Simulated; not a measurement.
C2H2Br2: structure from calculated spectroscopic constants

These gas-phase data were calculated for one isomer of C2H2Br2 at PBE-D3(BJ)/def2-SVP (harmonic, unscaled wavenumbers; equilibrium rotational constants with average atomic masses):

| Quantity | Value |
| --- | --- |
| rotational constants | 5.95, 1.231, 1.02 GHz |
| all wavenumbers above 1500 cm⁻¹ | 3204, 3095, 1607 |

Candidates:

(1) `C=C(Br)Br`, a singlet
(2) `Br/C=C\Br`, a singlet
(3) `Br/C=C/Br`, a singlet

**Question.** Which candidate do the data belong to? Where the bands don't settle it, estimate the moments of inertia from typical bond lengths.

**Answer.** Candidate (1). The rotational constants decide: (2) would give 8.552, 0.9873, 0.8851 GHz; (3) would give 50.44, 0.587, 0.5802 GHz.

The same quantities for all candidates:

```
     rotational constants (GHz)  wavenumbers above 1500 cm⁻¹  E above the lowest, PBE-D3(BJ)/def2-SVP (kcal/mol)
(1)           5.95, 1.231, 1.02             3204, 3095, 1607                                                 2.2
(2)       8.552, 0.9873, 0.8851             3151, 3132, 1591                                                 0.0
(3)        50.44, 0.587, 0.5802             3155, 3151, 1587                                                 0.5
```

Programs: an electronic-structure code.

Run times: 6 timed runs behind this (inputs of 6 atoms) needed 5.7 to 33 s of wall time each (median 13 s), on 2 threads of AMD EPYC 7R43 (Zen 3). Launch command: `dft run input.yaml --threads 2 --pin off --max-ram 5220MiB --events-out events.jsonl --progress --plain --runs-dir runs`. The hosts were shared with other jobs. The program was a development build.
